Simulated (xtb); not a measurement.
xtb input (GFN2-xTB):

```bash
xtb mol.xyz --gfn 2 --sp --chrg 1 --uhf 0
```
mol.xyz:
```
2

Cd    -0.00000000    -0.00000000    -0.59277623
Cl     0.00000000     0.00000000     1.67372111
```

End of the output:

```
         :::::::::::::::::::::::::::::::::::::::::::::::::::::
         ::                     SUMMARY                     ::
         :::::::::::::::::::::::::::::::::::::::::::::::::::::
         :: total energy              -4.653657000694 Eh    ::
         :: gradient norm              0.015148875840 Eh/a0 ::
         :: HOMO-LUMO gap              1.997034171814 eV    ::
         ::.................................................::
         :: SCC energy                -4.655888225890 Eh    ::
         :: -> isotropic ES            0.188705243251 Eh    ::
         :: -> anisotropic ES         -0.005063202319 Eh    ::
         :: -> anisotropic XC          0.002448462360 Eh    ::
         :: -> dispersion             -0.000948136773 Eh    ::
         :: repulsion energy           0.002231225196 Eh    ::
         :: add. restraining           0.000000000000 Eh    ::
         :: total charge               1.000000000000 e     ::
         :::::::::::::::::::::::::::::::::::::::::::::::::::::

           -------------------------------------------------
          |                Property Printout                |
           -------------------------------------------------

    * Orbital Energies and Occupations

         #    Occupation            Energy/Eh            Energy/eV
      -------------------------------------------------------------
         1        2.0000           -1.3032201             -35.4624
         2        2.0000           -0.7772734             -21.1507
         3        2.0000           -0.7099255             -19.3181
         4        2.0000           -0.7099255             -19.3181 (HOMO)
         5                         -0.6365358             -17.3210 (LUMO)
         6                         -0.3449586              -9.3868
         7                         -0.3449586              -9.3868
         8                         -0.2532462              -6.8912
         9                         -0.2532462              -6.8912
        10                         -0.2530969              -6.8871
        11                         -0.2484469              -6.7606
        12                         -0.2484469              -6.7606
        13                          0.0406345               1.1057
      -------------------------------------------------------------
                  HL-Gap            0.0733897 Eh            1.9970 eV
Note: The following floating-point exceptions are signalling: IEEE_DENORMAL
normal termination of xtb
             Fermi-level           -0.6732306 Eh          -18.3195 eV

     #   Z          covCN         q      C6AA      α(0)
     1  48 Cd       0.775     0.628   408.680    47.030
     2  17 Cl       0.775     0.372    88.583    14.397

 Mol. C6AA /au·bohr⁶  :        856.507207
 Mol. C8AA /au·bohr⁸  :      64348.205360
 Mol. α(0) /au        :         61.427209

Wiberg/Mayer (AO) data.
largest (>0.10) Wiberg bond orders for each atom

 ---------------------------------------------------------------------------
     #   Z sym  total        # sym  WBO       # sym  WBO       # sym  WBO
 ---------------------------------------------------------------------------
     1  48 Cd   1.523 --     2 Cl   1.523
     2  17 Cl   1.523 --     1 Cd   1.523
 ---------------------------------------------------------------------------

Topologies differ in total number of bonds
Writing topology from bond orders to xtbtopo.mol

molecular dipole:
                 x           y           z       tot (Debye)
 q only:        0.000       0.000       0.475
   full:        0.000      -0.000      -0.106       0.270
molecular quadrupole (traceless):
                xx          xy          yy          xz          yz          zz
 q only:       -2.257       0.000      -2.257       0.000       0.000       4.513
  q+dip:       -3.561       0.000      -3.561      -0.000       0.000       7.121
   full:       -2.413       0.000      -2.413      -0.000       0.000       4.826

           -------------------------------------------------
          | TOTAL ENERGY               -4.653657000694 Eh   |
          | GRADIENT NORM               0.015148875840 Eh/α |
          | HOMO-LUMO GAP               1.997034171814 eV   |
           -------------------------------------------------

------------------------------------------------------------------------
------------------------------------------------------------------------
 total:
 SCF:
```
